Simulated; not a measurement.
Basis sets compared for C10HCo3O9 (relaxed from a model of Co3(CO)9(mu3-CH), whose bonding it doesn't keep). The state is a singlet with charge 0. Geometry PBE-D4/def2-SVP. The program on 2 threads of AMD EPYC 7R13 on a shared host and a share (18 GiB) of an NVIDIA H100 80GB HBM3; times are rough, and most runs start from earlier orbitals.

```xyz
23

C    -0.679   -0.787   -0.718
H    -1.274   -1.474   -1.346
Co    1.190   -0.435   -0.654
C     1.560   -1.594   -1.932
O     1.802   -2.355   -2.769
C     2.785    0.260   -0.185
O     3.817    0.693    0.100
C     0.794    1.143   -1.735
O     1.234    1.769   -2.622
Co   -0.735    1.105   -0.520
C    -1.775    0.768    1.099
O    -2.685    1.197    1.699
C    -2.047    1.301   -1.684
O    -2.906    1.429   -2.447
C    -0.358    2.776    0.043
O    -0.131    3.853    0.393
Co   -0.460   -0.674    1.169
C    -1.529   -2.042    1.483
O    -2.231   -2.938    1.689
C     1.226   -1.625    0.896
O     1.892   -2.450    1.392
C     0.086   -0.128    2.798
O     0.423    0.208    3.850
```

Single mean-field runs in def2-TZVP are fitted with def2-universal-jkfit. The restricted singlet is unstable towards broken spin symmetry in Hartree–Fock (as tested in another run); at PBE-D4/def2-TZVP, PBE0-D4/def2-SVP, PBE0-D4/def2-TZVP this wasn't settled.

Binding counts from free atoms (C triplet, H doublet, Co quartet, O triplet) in the same basis, without a counterpoise term.

| level | functions | energy (Eh) | HOMO (eV) | LUMO (eV) | binding per atom (eV) | wall time |
| --- | --- | --- | --- | --- | --- | --- |
| PBE-D4/def2-SVP | 364 | -5204.2808 | -6.09 | -3.59 | 6.21 | 5 s |
| PBE0-D4/def2-SVP | 364 | -5203.9965 | -7.14 | -2.95 | 5.55 | 7.5 s |

Problem. Estimate the rows for PBE-D4/def2-TZVP (with forces), PBE0-D4/def2-TZVP.

Solution. 
```tsv
level	functions	energy (Eh)	HOMO (eV)	LUMO (eV)	binding per atom (eV)	wall time
PBE-D4/def2-TZVP (with forces)	730	-5206.0769	-6.31	-3.78	6.01	7 s
PBE0-D4/def2-TZVP	730	-5205.7825	-7.29	-3.05	5.43	4.7 s
```
